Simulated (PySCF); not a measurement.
One of the candidates below gave these computed data.

All candidates are C6H11F3.

* NMR, other nuclei: isotropic shieldings of nuclei other than C and H, by class: 269 (3 F) ppm [GIAO PBE0/pcSseg-1]
* Triplet: lowest triplet excitation (Tamm–Dancoff): 8.71 eV [TDA CAM-B3LYP/def2-SVPD]
* Rotational structure: rotational constants A, B, C: 2.815, 0.869, 0.777 GHz [PBE0-D3(BJ)/def2-SVP]
* Valence photoelectron: vertical ionisation energy: 11.63 eV [ΔSCF CAM-B3LYP/def2-SVPD]
* Polarisability: 76.0 au [CAM-B3LYP/def2-SVPD]
* UV, strongest line: among the 10 lowest singlet transitions: S9 at 10.10 eV (123 nm, f = 0.096) [TDDFT CAM-B3LYP/def2-SVPD]
* 13C NMR: chemical shifts (computed TMS as zero) by class: 133.3 (1 C), 41.5 (1 C), 33.2 (1 C), 23.6 (1 C), 16.5 (1 C), 13.1 (1 C) ppm [GIAO PBE0/pcSseg-1]
* 1H NMR: chemical shifts (computed TMS as zero) by class: 1.62 (1 H), 1.55 (1 H), 1.35 (1 H), 1.09 (3 H), 1.06 (3 H), 1.01 (1 H), 0.93 (1 H) ppm [GIAO PBE0/pcSseg-1]
* UV, first state: lowest singlet excitation: 8.99 eV (138 nm, f = 0.002) [TDDFT CAM-B3LYP/def2-SVPD]
* Dipole: 2.62 D [CAM-B3LYP/def2-SVPD]

Electronic properties: PySCF, gas phase, density fitting. Levels stand in brackets. Geometry: PBE0-D3(BJ)/def2-SVP, one conformer, isolated molecule. NMR values are class means; diastereotopic atoms form classes of their own.

Task: Which candidate is it?
A. `CC[C@@](C)(F)CC(F)F`
B. `CCC[C@@H](C)C(F)(F)F`
C. `C[C@H](C(F)F)[C@@H](C)CF`
D. `CC(C)(CF)CC(F)F`
E. `C[C@H](F)CCCC(F)F`

Result: B. It is `CCC[C@@H](C)C(F)(F)F`. Numbering: `[CH3:1][CH2:2][CH2:3][C@@H:4]([CH3:5])[C:6]([F:7])([F:8])[F:9]`. Its formula, C6H11F3, gives 0 degrees of unsaturation, so no ring and no π bond. 6 carbons fall into 6 classes; from least to most shielded: CF3 carbon [C6] (133.3 ppm), sp3 CH carbon [C4] (41.5 ppm), chain CH2 carbon [C3] (33.2 ppm), chain CH2 carbon [C2] (23.6 ppm), methyl carbon [C1] (16.5 ppm), methyl carbon [C5] (13.1 ppm). Hydrogen classes from least to most shielded: 1 H on an sp3 CH carbon, C4 (1.62 ppm), 1 H on a chain CH2 carbon, C3 (1.55 ppm), 1 H on a chain CH2 carbon, C2 (1.35 ppm), 3 H on a methyl carbon, C5 (1.09 ppm, a mean of values up to 0.6 ppm apart in this geometry), 3 H on a methyl carbon, C1 (1.06 ppm), 1 H on a chain CH2 carbon, C3 (1.01 ppm), 1 H on a chain CH2 carbon, C2 (0.93 ppm). The other shieldings belong to: 269 ppm, fluorine of a CF3 group [F7/F8/F9]. The first electron is taken from the HOMO, whose largest Löwdin shares are 0.23 on a chain CH2 carbon, 0.15 on a chain CH2 carbon, 0.12 on a methylene hydrogen and 0.10 on a methyl carbon. The optimised geometry has point group C1 and is an asymmetric top.

The others, at the same levels:
- `CC(C)(CF)CC(F)F` fails: it has 5 carbon classes against 6; its computed 13C shifts are 118.9 (1 C), 94.2 (1 C), 49.4 (1 C), 33.8 (1 C), 26.0 (2 C) ppm, 1H shifts are 6.28 (1 H), 4.18 (2 H), 1.54 (2 H), 0.96 (6 H) ppm and vertical ionisation energy is 11.41 eV (against 11.63 eV).
- `CC[C@@](C)(F)CC(F)F` fails: its computed 13C shifts are 118.3 (1 C), 94.0 (1 C), 43.4 (1 C), 33.9 (1 C), 27.8 (1 C), 11.0 (1 C) ppm, 1H shifts are 6.03 (1 H), 2.00 (1 H), 1.93 (1 H), 1.75 (1 H), 1.43 (1 H), 1.31 (3 H), 0.89 (3 H) ppm and vertical ionisation energy is 11.38 eV (against 11.63 eV).
- `C[C@H](F)CCCC(F)F` fails: its computed 13C shifts are 120.2 (1 C), 89.9 (1 C), 40.2 (1 C), 38.0 (1 C), 23.4 (1 C), 22.3 (1 C) ppm, 1H shifts are 5.71 (1 H), 4.36 (1 H), 1.63 (1 H), 1.61 (1 H), 1.43 (1 H), 1.33 (3 H), 1.27 (1 H), 1.27 (1 H), 1.14 (1 H) ppm and vertical ionisation energy is 11.44 eV (against 11.63 eV).
- `C[C@H](C(F)F)[C@@H](C)CF` fails: its computed 13C shifts are 122.2 (1 C), 86.7 (1 C), 44.9 (1 C), 32.1 (1 C), 15.0 (1 C), 7.7 (1 C) ppm, 1H shifts are 5.84 (1 H), 4.35 (1 H), 4.15 (1 H), 2.27 (1 H), 1.45 (1 H), 1.01 (3 H), 0.76 (3 H) ppm and vertical ionisation energy is 11.36 eV (against 11.63 eV).

Each candidate is one conformer, not necessarily the lowest. The conformers computed, where there is a choice (atom-mapped SMILES and torsion angles):
- `[CH3:1][CH2:2][CH2:3][C@@H:4]([CH3:5])[C:6]([F:7])([F:8])[F:9]`: C1–C2–C3–C4 176°, C2–C3–C4–C5 66°, C3–C4–C6–F7 -64°
- `[CH3:1][C:2]([CH3:3])([CH2:4][F:5])[CH2:6][CH:7]([F:8])[F:9]`: C1–C2–C4–F5 -177°, C1–C2–C6–C7 -179°, C2–C6–C7–F8 -67°
- `[CH3:1][CH2:2][C@@:3]([CH3:4])([F:5])[CH2:6][CH:7]([F:8])[F:9]`: C1–C2–C3–C4 67°, C2–C3–C6–C7 -59°, C3–C6–C7–F8 74°
- `[CH3:1][C@H:2]([F:3])[CH2:4][CH2:5][CH2:6][CH:7]([F:8])[F:9]`: C1–C2–C4–C5 179°, C2–C4–C5–C6 -177°, C4–C5–C6–C7 -179°, C5–C6–C7–F8 180°
- `[CH3:1][C@H:2]([CH:3]([F:4])[F:5])[C@@H:6]([CH3:7])[CH2:8][F:9]`: C1–C2–C3–F4 59°, C1–C2–C6–C7 -77°, C2–C6–C8–F9 52°

Wall time of the runs with 20 atoms in the input: PBE0/pcSseg-1 NMR shielding (5 runs), 23 to 80 s each; PBE0-D3(BJ)/def2-SVP geometry optimisation, 3.7 min; TDDFT CAM-B3LYP/def2-SVPD (5 runs), 4.5 to 19 min each. They ran on one thread of various AMD EPYC and Arm Neoverse processors. This isn't a like-for-like benchmark. The hosts were shared with other jobs, which can slow a run.
